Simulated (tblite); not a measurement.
Species: C₆H₉ClN₂Si.
Atom-mapped SMILES: `[NH2:1][c:2]1[cH:3][cH:4][cH:5][n:6][c:7]1[SiH2:8][CH2:9][Cl:10]` (hydrogens: H11, H12 on N1; H13 on C3; H14 on C4; H15 on C5; H16, H17 on Si8; H18, H19 on C9)

Computed with GFN2-xTB (tblite), gas phase: L-BFGS steps from a force-field or distance-geometry start until the largest atomic force falls under 0.01 eV/Å.

Step 65: E = -803.7034 eV
```
atom  x, y, z in Å  |  force x, y, z in eV/Å
N1     -1.0163    2.2161   -0.0015    0.008  -0.009   0.005
C2     -1.1470    0.8521   -0.0584    0.002  -0.005   0.009
C3     -2.3859    0.2672   -0.3380    0.010  -0.001   0.011
C4     -2.4781   -1.1060   -0.4392    0.009   0.002  -0.012
C5     -1.3227   -1.8583   -0.2678   -0.014  -0.006  -0.020
N6     -0.1476   -1.3153   -0.0170   -0.033  -0.006  -0.003
C7     -0.0354    0.0043    0.0923   -0.005  -0.011  -0.019
Si8     1.7139    0.5849    0.5026    0.005  -0.051  -0.015
C9      2.8859   -0.8032   -0.0702    0.007  -0.009   0.009
Cl10    4.5115   -0.5786    0.6301   -0.045   0.012   0.001
H11    -1.8552    2.7497    0.1539   -0.019   0.017  -0.004
H12    -0.1841    2.5742    0.4328   -0.016   0.024   0.009
H13    -3.2568    0.8956   -0.4693   -0.001  -0.002   0.013
H14    -3.4237   -1.5852   -0.6458    0.025   0.016   0.001
H15    -1.3421   -2.9377   -0.3389    0.022   0.002   0.011
H16     2.0698    1.8197   -0.2069    0.025   0.047  -0.036
H17     1.8503    0.8236    1.9443    0.014  -0.016   0.014
H18     2.5332   -1.7836    0.2397    0.030   0.010   0.014
H19     3.0206   -0.8101   -1.1498   -0.022  -0.014   0.013
```

Step 66: E = -803.7038 eV
```
atom  x, y, z in Å  |  force x, y, z in eV/Å
N1     -1.0180    2.2180   -0.0021   -0.006  -0.017   0.003
C2     -1.1475    0.8536   -0.0585    0.008  -0.010   0.008
C3     -2.3858    0.2666   -0.3370    0.006   0.009   0.025
C4     -2.4776   -1.1066   -0.4384    0.014   0.014  -0.028
C5     -1.3201   -1.8569   -0.2738   -0.023  -0.008   0.001
N6     -0.1458   -1.3126   -0.0222   -0.035  -0.019  -0.003
C7     -0.0350    0.0069    0.0915   -0.002  -0.023  -0.031
Si8     1.7153    0.5842    0.5031   -0.012  -0.030  -0.020
C9      2.8854   -0.8057   -0.0681   -0.002  -0.004   0.013
Cl10    4.5123   -0.5751    0.6253   -0.030   0.014   0.004
H11    -1.8573    2.7505    0.1555   -0.018   0.017  -0.005
H12    -0.1854    2.5775    0.4300   -0.008   0.022   0.013
H13    -3.2578    0.8938   -0.4637   -0.010   0.005   0.008
H14    -3.4230   -1.5871   -0.6431    0.028   0.022   0.003
H15    -1.3412   -2.9362   -0.3460    0.041   0.000   0.007
H16     2.0729    1.8179   -0.2082    0.025   0.042  -0.028
H17     1.8491    0.8223    1.9454    0.017  -0.014   0.009
H18     2.5345   -1.7835    0.2512    0.031   0.001   0.002
H19     3.0152   -0.8184   -1.1483   -0.023  -0.021   0.019
```

Problem. Estimate the geometry and energy of step 67. (The exact step hangs on the optimiser's Hessian estimate; all steps are aligned on step 66, rigid shifts and turns removed.)

Solution. E = -803.7043 eV, largest force 0.052 eV/Å
```
atom  x, y, z in Å  |  force x, y, z in eV/Å
N1     -1.0201    2.2199   -0.0029   -0.008  -0.019   0.007
C2     -1.1479    0.8551   -0.0585    0.011  -0.009   0.007
C3     -2.3858    0.2660   -0.3349   -0.001   0.019   0.033
C4     -2.4767   -1.1070   -0.4378    0.013   0.025  -0.039
C5     -1.3176   -1.8557   -0.2807   -0.024  -0.010   0.020
N6     -0.1443   -1.3100   -0.0284   -0.021  -0.025  -0.002
C7     -0.0346    0.0093    0.0897    0.003  -0.030  -0.038
Si8     1.7167    0.5835    0.5037   -0.026   0.007  -0.024
C9      2.8845   -0.8085   -0.0650   -0.013   0.000   0.014
Cl10    4.5133   -0.5711    0.6191   -0.008   0.017   0.008
H11    -1.8594    2.7518    0.1576   -0.016   0.011  -0.008
H12    -0.1866    2.5813    0.4261   -0.009   0.015   0.012
H13    -3.2593    0.8918   -0.4571   -0.015   0.011   0.006
H14    -3.4219   -1.5888   -0.6396    0.021   0.024   0.001
H15    -1.3389   -2.9347   -0.3550    0.052  -0.005   0.004
H16     2.0768    1.8172   -0.2098    0.019   0.017  -0.009
H17     1.8475    0.8213    1.9472    0.018  -0.014  -0.008
H18     2.5364   -1.7836    0.2646    0.026  -0.010  -0.006
H19     3.0080   -0.8286   -1.1458   -0.021  -0.025   0.021
```

The energy changes by -0.0005 eV. The first-order estimate −F·Δx gives -0.0007 eV and the mean of the old and new forces, exact on a quadratic surface, -0.0005 eV. The step makes an angle of 80° with the force vector and moves no atom by more than 0.014 Å.

What follows is the cost of the whole relaxation. Time: 2.7 s wall. Hardware: Arm Neoverse N1, one thread, shared host with 64 logical CPUs at a one-minute load of 62.
